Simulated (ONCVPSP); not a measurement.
**Pt (Z = 78): ONCV pseudisation with LDA (Perdew-Wang 92), scalar-relativistic reference atom.**

```json
{
 "Element": "Pt",
 "Generator": "ONCVPSP 4.0.1",
 "Type": "optimised norm-conserving Vanderbilt (ONCV)",
 "Functional": "LDA (Perdew-Wang 92)",
 "Relativity": "scalar-relativistic",
 "Frozen core": "[Kr] 4d10",
 "Valence charge": "32",
 "Reference configuration": "4f14 5s2 5p6 5d8 6s2",
 "Partial waves": "5s+6s: rc 1.40 bohr, ncon 3, nbas 7, qcut 10.6 1/bohr, 2 projectors; 5p: rc 1.25 bohr, ncon 4, nbas 8, qcut 7 1/bohr, 2 projectors, debl 2.1 Ha; 5d: rc 1.60 bohr, ncon 5, nbas 8, qcut 6.8 1/bohr, 2 projectors, debl 2 Ha; 4f: rc 0.85 bohr, ncon 3, nbas 8, qcut 18.8 1/bohr, 2 projectors, debl 2.6 Ha",
 "Local potential": "polynomial inside 0.60 bohr (lpopt 5, dvloc0 6 Ha)",
 "Core correction": "Teter function, fcfact 6, rcfact 1.65"
}
```

All-electron outer shells of the reference configuration (LDA (PZ), scalar-relativistic, ld1.x):

```csv
shell,level (eV),outermost node (bohr),outermost maximum (bohr)
4d,-309.60,0.20,0.42
5s,-104.90,0.49,0.87
4f,-73.31,–,0.38
5p,-58.83,0.53,0.98
5d,-8.25,0.57,1.24
6s,-6.78,1.14,2.32
```

Task: Does the generator finish with these settings?

Result: No. ONCVPSP 4.0.1 stopped with "ERROR pspot: first pseudo wave function has node, program will stop": the optimised pseudo-wave of the first projector has a node, so the radial equation cannot be inverted for a potential. It happened in the s channel.

The ONCVPSP run behind this lasted 0.14 s of wall time on one thread (processor not recorded).
